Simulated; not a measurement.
Ideal-gas functions of ClH4SbSi (`Cl[SiH2][SbH2]`) at 500 K and 1 bar, from a frequency run at PBE0-D4/def2-TZVP.

Molar mass 189.33 g/mol, point group Cs (symmetry number 1), electronic degeneracy 1, moments of inertia 48.692, 471.801, 508.552 u Å². Harmonic wavenumbers (cm⁻¹, unscaled): 109, 111, 298, 359, 494, 552, 588, 713, 815, 832, 929, 1970, 1976, 2221, 2235.

Use S(trans) = R[1.5 ln M + 2.5 ln T − 1.1517]; rotational temperatures θ = 24.2544 K / I; S(rot) = R[ln(√π/σ · √(T³/θAθBθC)) + 1.5]; for each mode x = 1.438777 ν̃/T, S = R[x/(eˣ − 1) − ln(1 − e⁻ˣ)] and H = RT x/(eˣ − 1); 1 cm⁻¹ = 0.0119627 kJ/mol; R = 8.31446 J/(mol·K).

Task: By hand: the entropy, in J/(mol·K).

Result: Translation 185.0. Rotation: θ = 0.4981, 0.0514, 0.0477 K, giving 122.6. Vibration, mode by mode: 17.99, 17.84, 9.84, 8.40, 6.06, 5.29, 4.87, 3.66, 2.90, 2.79, 2.24, 0.19, 0.19, 0.10, 0.10, in all 82.5. Electronic 0.0. Sum 390.1 J/(mol·K).

Task: By hand: H − E and G − E in kJ/mol, counted from the electronic energy.

Result: Zero-point energy ½ × 14202 × 0.0119627 = 84.9; thermal vibration 21.6; translation, rotation and pV give 4 RT = 16.6. H − E = 123.1 kJ/mol, and G − E = 123.1 − 500 × 390.1/1000 = -72.0 kJ/mol.

Vibration gives 21 % of the entropy, 35.8 J/(mol·K) of it from the modes under 150 cm⁻¹: soft modes count most, and the harmonic formula is weakest for them.

Wall-clock times of runs on this molecule (7 atoms): PBE0-D4/def2-TZVP relaxation, 22 s; PBE0-D4/def2-TZVP vibrational analysis, 2.1 min. They ran on 2 threads of Arm Neoverse V1. The hosts were shared with other jobs. The program was a development build.
